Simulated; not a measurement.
Ideal-gas functions of ClHInO, SMILES `[O][InH][Cl]` radical at 298.15 K and 1 bar, from a frequency run at PBE0-D4/def2-TZVP.

Molar mass 167.28 g/mol, point group Cs (symmetry number 1), electronic degeneracy 2, moments of inertia 46.263, 175.521, 221.785 u Å². Harmonic wavenumbers (cm⁻¹, unscaled): 114, 360, 391, 431, 595, 1911.

Use S(trans) = R[1.5 ln M + 2.5 ln T − 1.1517]; rotational temperatures θ = 24.2544 K / I; S(rot) = R[ln(√π/σ · √(T³/θAθBθC)) + 1.5]; for each mode x = 1.438777 ν̃/T, S = R[x/(eˣ − 1) − ln(1 − e⁻ˣ)] and H = RT x/(eˣ − 1); 1 cm⁻¹ = 0.0119627 kJ/mol; R = 8.31446 J/(mol·K).

Task: By hand: the entropy, in J/(mol·K).

Result: Translation 172.7. Rotation: θ = 0.5243, 0.1382, 0.1094 K, giving 108.4. Vibration, mode by mode: 13.39, 4.69, 4.17, 3.58, 1.92, 0.01, in all 27.8. Electronic 5.8. Sum 314.7 J/(mol·K).

Task: By hand: H − E and G − E in kJ/mol, counted from the electronic energy.

Result: Zero-point energy ½ × 3802 × 0.0119627 = 22.7; thermal vibration 4.8; translation, rotation and pV give 4 RT = 9.9. H − E = 37.4 kJ/mol, and G − E = 37.4 − 298.15 × 314.7/1000 = -56.4 kJ/mol.

Vibration gives 9 % of the entropy, 13.4 J/(mol·K) of it from the mode under 150 cm⁻¹: soft modes count most, and the harmonic formula is weakest for them.

Wall times of runs on this molecule (4 atoms): PBE0-D4/def2-TZVP relaxation, 32 s; PBE0-D4/def2-TZVP vibrational analysis, 62 s. They ran on 2 threads of AMD EPYC 7R13. The hosts were shared with other jobs. The program was a development build.
